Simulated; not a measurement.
Computed with an electronic-structure code on PBE0-D4/def2-TZVP structures; ΔE is electronic, products minus reactants. CBS: MP2 limit from def2 TZ/QZ plus the TZ coupled-cluster correction, frozen cores. def2 core potentials past Kr. For I outer-core shells are correlated without core-valence functions, which leaves a few kJ/mol of doubt a bond. Each species was taken in one conformer, which may not be the lowest.

Consider the formal exchange of groups at the Al–C bond: `[AlH2][CH2]CI` + `C=CSC` → `C=[C]([AlH2])SC` + `CCI`.

`[AlH2][CH2]CI`:

Z-matrix (Å, degrees):
```
C
C 1 1.500
Al 1 1.972 2 114.4
H 1 1.097 2 111.1 3 121.7
H 1 1.097 2 111.1 3 -121.8
I 2 2.175 1 113.7 3 -179.9
H 2 1.088 1 113.4 3 62.4
H 2 1.088 1 113.4 3 -62.3
H 3 1.588 1 120.3 2 0.1
H 3 1.587 1 118.8 2 -179.9
```

`C=CSC`:

Z-matrix (Å, degrees):
```
C
S 1 1.798
H 1 1.091 2 110.9
H 1 1.090 2 111.4 3 123.0
H 1 1.090 2 106.7 3 -118.1
C 2 1.743 1 100.4 3 -56.8
C 6 1.328 2 124.2 1 -158.2
H 6 1.087 2 115.0 1 25.2
H 7 1.083 6 120.4 2 -175.1
H 7 1.084 6 122.0 2 4.0
```

`C=[C]([AlH2])SC`:

Z-matrix (Å, degrees):
```
C
S 1 1.796
H 1 1.091 2 111.9
H 1 1.091 2 111.9 3 -123.6
H 1 1.091 2 105.9 3 118.2
C 2 1.745 1 103.5 3 61.9
Al 6 1.947 2 128.8 1 -0.0
C 6 1.345 2 118.8 1 180.0
H 7 1.586 6 124.1 2 -0.0
H 7 1.585 6 114.6 2 -180.0
H 8 1.089 6 123.3 2 -0.0
H 8 1.086 6 120.7 2 -180.0
```

`CCI`:

Z-matrix (Å, degrees):
```
C
C 1 1.507
H 1 1.091 2 111.5
H 1 1.095 2 109.4 3 119.5
H 1 1.091 2 111.5 3 -121.0
I 2 2.149 1 112.1 3 60.5
H 2 1.088 1 112.7 3 178.4
H 2 1.088 1 112.7 3 -57.4
```

```json
{"species": "`[AlH2][CH2]CI`", "SCS-MP2/def2-TZVPP energy (Eh)": "-618.70973"}
{"species": "`C=CSC`", "SCS-MP2/def2-TZVPP energy (Eh)": "-515.33721"}
{"species": "`C=[C]([AlH2])SC`", "SCS-MP2/def2-TZVPP energy (Eh)": "-757.91484"}
{"species": "`CCI`", "SCS-MP2/def2-TZVPP energy (Eh)": "-376.14158"}
```

(1) Work out ΔE.

Largest T1 diagnostic among the species: 0.012.

## Answers

(1) ΔE = (-757.91484) + (-376.14158) − (-618.70973) − (-515.33721) = -0.00948 Eh = -0.26 eV. CCSD(T)/CBS gives -0.25 eV.

The D4 term adds −0.05 eV with B3LYP and −0.03 eV with PBE0; it sums over pairs of atoms, weighted by their polarisabilities, and B3LYP, whose exchange is more repulsive, gets the larger term. In def2-TZVPP, CCSD(T) changes the Hartree–Fock value by −0.04 eV (the triples alone add −0.02 eV) and MP2 changes it by −0.06 eV.

B3LYP here is the variant with VWN-RPA as its local correlation; programs differ in this.

Wall times of runs on species here (8 to 12 atoms): PBE0-D4/def2-TZVPP single point (4 runs), 1.5 to 3.9 s each; PBE0-D4/def2-TZVP relaxation (4 runs), 8.5 to 62 s each; CCSD(T)/def2-TZVPP single point (4 runs), 41 s to 3 min each; PBE0-D4/def2-TZVP vibrational analysis (3 runs), 51 s to 3.4 min each. They ran on 2 to 4 threads of Arm Neoverse V1 or Arm Neoverse V2 (where recorded). Some hosts were shared, so the times are rough. The program was a development build.
